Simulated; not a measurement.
`[BH2][AlH][CH2][SiH3]` + `CCO` → `BOCC` + `[AlH2][CH2][SiH3]`  (cleavage of the B–Al bond)

Gas-phase electronic energies from the program, PBE0-D4/def2-TZVP geometries. CCSD(T)/CBS adds triple-zeta CCSD(T) − MP2 to the extrapolated MP2 energy (def2 sets, frozen cores). DFT in def2-TZVPP. HSE06 is defined as in plane-wave codes. One conformer a species, not always the lowest.

`[BH2][AlH][CH2][SiH3]`:

```xyz
12

B     0.671    2.382    0.991
Al    0.087    1.169   -0.644
C     0.508   -0.744   -0.708
Si   -0.783   -1.808    0.117
H    -0.011    2.529    1.968
H     1.709    2.986    1.023
H    -0.742    1.785   -1.861
H     1.466   -0.942   -0.215
H     0.591   -1.059   -1.754
H    -2.125   -1.560   -0.483
H    -0.875   -1.474    1.566
H    -0.495   -3.264    0.000
```

`CCO`:

```xyz
9

C     0.668   -0.622    0.009
C    -0.170    0.619   -0.208
O    -1.555    0.377   -0.065
H     1.728   -0.409   -0.157
H     0.363   -1.417   -0.674
H     0.564   -0.994    1.034
H    -0.042    0.988   -1.228
H     0.157    1.420    0.469
H    -1.712    0.037    0.820
```

`BOCC`:

Cartesian coordinates in Å:
```
B -1.408 1.343 0.294
O -0.934 0.107 0.494
C 0.457 -0.183 0.483
C 0.789 -1.099 -0.669
H -2.597 1.479 0.312
H -0.650 2.260 0.108
H 1.026 0.751 0.422
H 0.690 -0.664 1.437
H 0.197 -2.015 -0.616
H 0.584 -0.611 -1.624
H 1.847 -1.369 -0.641
```

`[AlH2][CH2][SiH3]`:

Z-matrix (Å, degrees):
```
C
Si 1 1.866
Al 1 1.948 2 113.8
H 1 1.096 2 107.7 3 121.8
H 1 1.096 2 107.7 3 -121.7
H 2 1.489 1 112.7 3 180.0
H 2 1.490 1 110.3 3 59.2
H 2 1.490 1 110.3 3 -59.3
H 3 1.587 1 119.9 2 89.7
H 3 1.587 1 119.9 2 -89.6
```

| level | ΔE (eV) |
| --- | --- |
| PBE0-D4 | -1.83 |
| HSE06-D4 | -1.83 |
| revPBE | -1.78 |
| RPA@PBE/def2-TZVPP | -1.90 |
| MP2/def2-TZVPP | -1.98 |
| CCSD/def2-TZVPP | -1.88 |
| CCSD(T)/def2-TZVPP | -1.90 |
| SCS-MP2/def2-QZVPP | -1.96 |

(1) What does CCSD(T)/CBS give? (Estimate.)

Largest T1 diagnostic among the species: 0.013.

Answers

(1) Computed: -1.88 eV. The listed levels differ from it by 0.05, 0.05, 0.10, -0.02, -0.10, 0.00, -0.02, -0.08 eV.

At CCSD(T), def2-SVP lies −0.22 eV from the extrapolated value and def2-TZVPP −0.02 eV. Leaving LDA and LC-ωPBE aside and taking each functional with its dispersion term where it has one, the values, not all of them listed here, spread over 0.19 eV, from B97M-V to revPBE-D4. LDA lies −0.15 eV from PBE without D4.

CCSD(T)/CBS has its own doubt, a few kJ/mol and more with outer-core shells, so smaller differences from it don't rank the levels.

Wall times of runs on species here (9 to 12 atoms): revPBE-D4/def2-TZVPP single point (4 runs), 1.2 to 3.2 s each; PBE-D4/def2-TZVPP single point (4 runs), 1.6 to 3.9 s each; CCSD(T)/def2-SVP single point (4 runs), 1.1 to 3.8 s each; B97M-V/def2-TZVPP single point (4 runs), 4.6 to 15 s each; PBE0-D4/def2-TZVP relaxation (4 runs), 10 to 26 s each; PBE0-D4/def2-TZVP vibrational analysis (4 runs), 61 s to 3.5 min each. They ran on 2 to 4 threads of various Arm Neoverse and Intel Xeon processors (where recorded). Some hosts were shared with other jobs. The program was a development build.
